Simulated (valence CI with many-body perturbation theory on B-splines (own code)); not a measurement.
**E1 line list for Fl C**

Level of theory: valence CI with perturbative core correlation (CI+MBPT): five valence electrons over a frozen Dirac-Fock core [Ne], radial functions for each j: 9 s, 9 p, 8 d, 6 f, 3 g, 1 h, with the one-electron correlation potential Σ1 (screened to all orders), the two-electron term Σ2, the three-electron term Σ3, Breit, model QED; selected single and double excitations, second order for the rest (own B-spline code, finite nucleus).

No measured spectrum was set against this ion. As an estimate, large intervals hold to a few tenths of a per cent, small ones and those within an open d or f shell to about a per cent. Among the levels kept, up to 630 cm⁻¹ of a level comes from second order outside the variational space, and about a tenth of that is noise between levels of different J, which matters for small intervals. The start configuration was taken from a lighter ion of the sequence.

Lines 101 to 150 of 223 in falling wavelength, among levels below 4893.1 eV, chosen from the strongest by gf and those to the six lowest levels. Wavelengths and rates use the calculated energies. Electric multipoles are in the length gauge, E1 and E2 with the static RPA response of the core. Weak lines are less certain than strong ones. Lines between different terms over intervals too small for the method are left out, as are lines whose strength nearly cancels. The highest levels of a list are the least certain.

Levels are named by their leading jj configuration (3d3/2^4 stands for four electrons in 3d with j = 3/2), which in mixed levels can hold well under half, so a name can repeat and another be missing. Letters in brackets count levels of one name in rising energy.

| λ vac (Å) | Upper | Lower | A (s⁻¹) | log gf | Branch % |
| --- | --- | --- | --- | --- | --- |
| 13.53 | (3s 3p1/2^2 3p3/2 3d5/2) J=1/2 | (3s^2 3p1/2 3p3/2 3d3/2) J=1/2 [b] | 3.73e+11 | -1.69 | 8.1 |
| 13.51 | (3s^2 3p1/2 3d3/2 3d5/2) J=5/2 [b] | (3s^2 3p1/2 3p3/2 3d3/2) J=3/2 [c] | 1.23e+11 | -1.69 | 0.5 |
| 13.26 | (3s^2 3p1/2 3d3/2 3d5/2) J=5/2 [a] | (3s^2 3p1/2 3p3/2 3d3/2) J=5/2 [b] | 7.68e+10 | -1.92 | 0.7 |
| 13.03 | (3s^2 3p1/2 3d3/2 3d5/2) J=5/2 [b] | (3s^2 3p1/2 3p3/2 3d3/2) J=5/2 [b] | 7.39e+10 | -1.95 | 0.3 |
| 12.84 | (3s^2 3p1/2 3p3/2 3d5/2) J=3/2 [a] | (3s^2 3p1/2 3p3/2^2) J=1/2 | 1.70e+10 | -2.77 | 0.5 |
| 12.78 | (3s^2 3p1/2 3p3/2 3d5/2) J=7/2 [a] | (3s^2 3p1/2 3p3/2^2) J=5/2 | 9.27e+09 | -2.74 | 5.4 |
| 12.72 | (3s 3p1/2^2 3p3/2 3d5/2) J=3/2 [a] | (3s^2 3p1/2 3p3/2 3d3/2) J=3/2 [b] | 1.74e+11 | -1.77 | 1.1 |
| 12.55 | (3s 3p1/2^2 3p3/2 3d5/2) J=3/2 [a] | (3s 3p1/2^2 3p3/2^2) J=1/2 | 2.18e+11 | -1.69 | 1.4 |
| 12.47 | (3s^2 3p1/2 3p3/2 3d5/2) J=3/2 [a] | (3s^2 3p1/2 3p3/2^2) J=5/2 | 2.63e+11 | -1.61 | 8.5 |
| 12.39 | (3s^2 3p1/2 3p3/2 3d5/2) J=5/2 [a] | (3s^2 3p1/2 3p3/2^2) J=5/2 | 1.80e+12 | -0.61 | 65.4 |
| 12.38 | (3s 3p1/2^2 3p3/2 3d5/2) J=3/2 [a] | (3s^2 3p1/2 3p3/2 3d3/2) J=3/2 [a] | 1.16e+12 | -0.97 | 7.3 |
| 12.36 | (3s^2 3p1/2 3d3/2 3d5/2) J=7/2 [a] | (3s^2 3p1/2 3p3/2 3d3/2) J=7/2 | 8.19e+11 | -0.82 | 10.3 |
| 12.33 | (3s^2 3p1/2 3d3/2 3d5/2) J=5/2 [c] | (3s^2 3p1/2 3p3/2 3d3/2) J=3/2 [c] | 3.60e+12 | -0.31 | 0.9 |
| 12.27 | (3s^2 3p1/2 3p3/2 3d5/2) J=3/2 [a] | (3s^2 3p1/2 3p3/2^2) J=3/2 | 2.36e+12 | -0.67 | 76.3 |
| 12.22 | (3s^2 3p1/2 3d3/2 3d5/2) J=5/2 [b] | (3s^2 3p1/2 3p3/2 3d3/2) J=7/2 | 9.21e+10 | -1.91 | 0.4 |
| 12.21 | (3s 3p1/2^2 3p3/2 3d5/2) J=3/2 [b] | (3s^2 3p1/2 3p3/2 3d3/2) J=3/2 [b] | 9.24e+10 | -2.08 | 0.2 |
| 12.20 | (3s^2 3p1/2 3p3/2 3d5/2) J=5/2 [a] | (3s^2 3p1/2 3p3/2^2) J=3/2 | 7.68e+11 | -0.99 | 28.0 |
| 12.19 | (3s 3p1/2^2 3p3/2 3d5/2) J=3/2 [b] | (3s^2 3p1/2 3p3/2 3d3/2) J=1/2 [a] | 7.25e+11 | -1.19 | 1.7 |
| 12.19 | (3s 3p1/2^2 3p3/2 3d5/2) J=5/2 | (3s 3p1/2^2 3p3/2^2) J=5/2 | 2.56e+12 | -0.47 | 12.6 |
| 12.19 | (3s^2 3p1/2 3d3/2 3d5/2) J=5/2 [a] | (3s^2 3p1/2 3p3/2 3d3/2) J=5/2 [a] | 7.21e+11 | -1.02 | 6.8 |
| 12.16 | (3s^2 3p1/2^2 3d5/2) J=5/2 | (3s^2 3p1/2^2 3p3/2) J=3/2 | 3.76e+12 | -0.30 | 100.0 |
| 12.15 | (3s^2 3p1/2 3p3/2 3d5/2) J=3/2 [b] | (3s^2 3p1/2 3p3/2^2) J=1/2 | 3.64e+12 | -0.49 | 81.6 |
| 12.15 | (3s^2 3p1/2 3d3/2 3d5/2) J=7/2 [a] | (3s^2 3p1/2 3p3/2 3d3/2) J=5/2 [a] | 3.03e+12 | -0.27 | 38.1 |
| 12.14 | (3s^2 3p1/2 3d3/2 3d5/2) J=5/2 [b] | (3s^2 3p1/2 3p3/2 3d3/2) J=3/2 [b] | 2.95e+12 | -0.41 | 12.8 |
| 12.14 | (3s^2 3p1/2 3d3/2 3d5/2) J=3/2 [b] | (3s^2 3p1/2 3p3/2 3d3/2) J=3/2 [c] | 9.24e+11 | -1.09 | 0.2 |
| 12.12 | (3s^2 3p1/2 3p3/2 3d5/2) J=1/2 | (3s^2 3p1/2 3p3/2^2) J=1/2 | 4.27e+12 | -0.73 | 79.7 |
| 12.11 | (3s^2 3p1/2 3d3/2 3d5/2) J=9/2 | (3s^2 3p1/2 3p3/2 3d3/2) J=7/2 | 3.79e+12 | -0.08 | 98.8 |
| 12.10 | (3s^2 3p1/2 3p3/2 3d5/2) J=5/2 [b] | (3s^2 3p1/2 3p3/2^2) J=5/2 | 1.12e+12 | -0.83 | 15.6 |
| 12.08 | (3s 3p1/2^2 3p3/2 3d5/2) J=1/2 | (3s 3p1/2^2 3p3/2^2) J=1/2 | 3.38e+12 | -0.83 | 73.0 |
| 12.08 | (3s^2 3p1/2 3d3/2 3d5/2) J=3/2 [a] | (3s^2 3p1/2 3p3/2 3d3/2) J=3/2 [b] | 2.02e+12 | -0.75 | 22.3 |
| 12.06 | (3s^2 3p1/2 3d3/2 3d5/2) J=3/2 [a] | (3s^2 3p1/2 3p3/2 3d3/2) J=1/2 [a] | 1.17e+12 | -0.99 | 12.9 |
| 12.05 | (3s 3p1/2^2 3p3/2 3d5/2) J=3/2 [b] | (3s 3p1/2^2 3p3/2^2) J=1/2 | 2.50e+12 | -0.66 | 5.8 |
| 12.05 | (3s^2 3p1/2 3d3/2 3d5/2) J=3/2 [b] | (3s^2 3p1/2 3p3/2 3d3/2) J=1/2 [b] | 2.82e+12 | -0.61 | 0.7 |
| 12.04 | (3s 3p1/2^2 3p3/2 3d5/2) J=7/2 [a] | (3s 3p1/2^2 3p3/2^2) J=5/2 | 4.12e+12 | -0.14 | 63.8 |
| 12.02 | (3s^2 3p1/2 3d3/2 3d5/2) J=5/2 [a] | (3s^2 3p1/2 3p3/2 3d3/2) J=3/2 [a] | 4.04e+12 | -0.28 | 38.1 |
| 12.01 | (3s^2 3p1/2 3p3/2 3d5/2) J=7/2 [b] | (3s^2 3p1/2 3p3/2^2) J=5/2 | 6.25e+12 | 0.03 | 99.2 |
| 12.00 | (3s^2 3p1/2 3d3/2 3d5/2) J=5/2 [b] | (3s^2 3p1/2 3p3/2 3d3/2) J=5/2 [a] | 1.02e+12 | -0.88 | 4.4 |
| 11.99 | (3s^2 3p1/2 3d3/2 3d5/2) J=1/2 | (3s^2 3p1/2 3p3/2 3d3/2) J=3/2 [b] | 7.81e+11 | -1.47 | 17.2 |
| 11.98 | (3s^2 3p1/2 3d3/2 3d5/2) J=1/2 | (3s^2 3p1/2 3p3/2 3d3/2) J=1/2 [a] | 3.31e+12 | -0.85 | 73.0 |
| 11.94 | (3s^2 3p1/2 3d3/2 3d5/2) J=3/2 [a] | (3s^2 3p1/2 3p3/2 3d3/2) J=5/2 [a] | 4.49e+11 | -1.42 | 4.9 |
| 11.94 | (3s 3p1/2^2 3p3/2 3d5/2) J=3/2 [a] | (3s 3p1/2^2 3p3/2^2) J=5/2 | 5.08e+11 | -1.36 | 3.2 |
| 11.93 | (3s 3p1/2^2 3p3/2 3d5/2) J=1/2 | (3s^2 3p1/2 3p3/2 3d3/2) J=3/2 [a] | 3.09e+11 | -1.88 | 6.7 |
| 11.93 | (3s^2 3p1/2 3d3/2 3d5/2) J=5/2 [c] | (3s^2 3p1/2 3p3/2 3d3/2) J=5/2 [b] | 4.46e+11 | -1.24 | 0.1 |
| 11.93 | (3s^2 3p1/2 3d3/2 3d5/2) J=3/2 [a] | (3s 3p1/2^2 3p3/2^2) J=1/2 | 2.56e+11 | -1.66 | 2.8 |
| 11.92 | (3s^2 3p1/2 3p3/2 3d5/2) J=5/2 [b] | (3s^2 3p1/2 3p3/2^2) J=3/2 | 5.92e+12 | -0.12 | 82.6 |
| 11.91 | (3s^2 3p1/2 3d3/2 3d5/2) J=7/2 [b] | (3s^2 3p1/2 3p3/2 3d3/2) J=5/2 [b] | 3.78e+12 | -0.19 | 1.1 |
| 11.90 | (3s 3p1/2^2 3p3/2 3d5/2) J=3/2 [b] | (3s^2 3p1/2 3p3/2 3d3/2) J=3/2 [a] | 3.57e+11 | -1.52 | 0.8 |
| 11.84 | (3s^2 3p1/2 3d3/2 3d5/2) J=5/2 [b] | (3s^2 3p1/2 3p3/2 3d3/2) J=3/2 [a] | 4.96e+11 | -1.20 | 2.2 |
| 11.82 | (3s^2 3p1/2 3p3/2 3d5/2) J=3/2 [b] | (3s^2 3p1/2 3p3/2^2) J=5/2 | 4.70e+11 | -1.40 | 10.5 |
| 11.81 | (3s 3p1/2^2 3p3/2 3d5/2) J=7/2 [b] | (3s 3p1/2^2 3p3/2^2) J=5/2 | 1.69e+12 | -0.55 | 2.6 |

Q: How does gf follow from A for the line at 12.06 Å?

A: gf = 1.4992 × (2J+1)_upper × A / σ², with σ = 8289296 cm⁻¹ and 2J+1 = 4: gf = 0.102.

Time and hardware: the calculation behind this needed 2.7 min of wall time on one thread of Arm Neoverse V1. The host was shared with other jobs, which can slow a run.
